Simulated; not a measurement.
# Energy profile

The step: CH₅B ([BH2][CH3]) + C₂H₃N (CC#N) → C₃H₈BN ([BH2][N][C]([CH3])[CH3]); bonds formed: C2–C6; dative contacts that become bonds: B1–N5; bonds broken: B1–C2 (atoms numbered as in the saddle structure below).

```csv
atom,x (Å),y (Å),z (Å)
B1,-0.9371,-0.8541,0.9783
C2,-0.3248,0.8586,0.7187
H3,-2.1199,-0.7285,0.8271
H4,-0.4846,-1.1178,2.0569
N5,-0.2858,-1.7223,-0.1615
C6,0.1739,-0.6383,-0.4324
C7,1.0566,0.0144,-1.4168
H8,-0.9316,1.1106,1.5885
H9,-0.6882,1.4660,-0.1092
H10,0.7051,1.1158,0.9617
H11,1.9071,0.4933,-0.9308
H12,0.5154,0.7679,-1.9905
H13,1.4140,-0.7657,-2.0903
```

Electronic energies by CCSD(T) at an estimated basis limit (MP2 extrapolated from triple and quadruple zeta, plus CCSD(T) − MP2 in triple zeta), on PBE0-D4/def2-TZVP structures; C₃H₈BN, singlet; no counterpoise correction. Computed with an electronic-structure code (basis: def2-TZVPP and def2-QZVPP); correlated methods freeze the cores. Extrapolation: Hartree–Fock as exp(−7.88 √X), correlation as X^−2.97.

(1) Give the profile in kJ/mol, counted from the separated reactants. (To be estimated.)

The T1 diagnostic stays at or below 0.015. The start structure is not quite a true minimum (one mode of 26i cm⁻¹).

Results:

(1) Computed:
| point | kJ/mol |
| --- | --- |
| separated: CH₅B (linked as [BH2][CH3]; B1, C2, H3, H4, H8, H9, H10; singlet) + C₂H₃N (linked as [CH3][C][N]; N5, C6, C7, H11, H12, H13; singlet) | 0.0 |
| start structure | -62.9 |
| saddle | 91.9 |
| end structure | -136.5 |

For scale, one of the runs: CCSD(T)/def2-TZVPP, 267 basis functions, launched by `dft run in.yaml --threads 4 --pin off --events-out ev --progress --plain --max-ram 9574MiB`. Hardware: 4 CPU threads of an Arm Neoverse V2, shared host. Wall time 2.3 min; peak host memory 7.1 GiB.
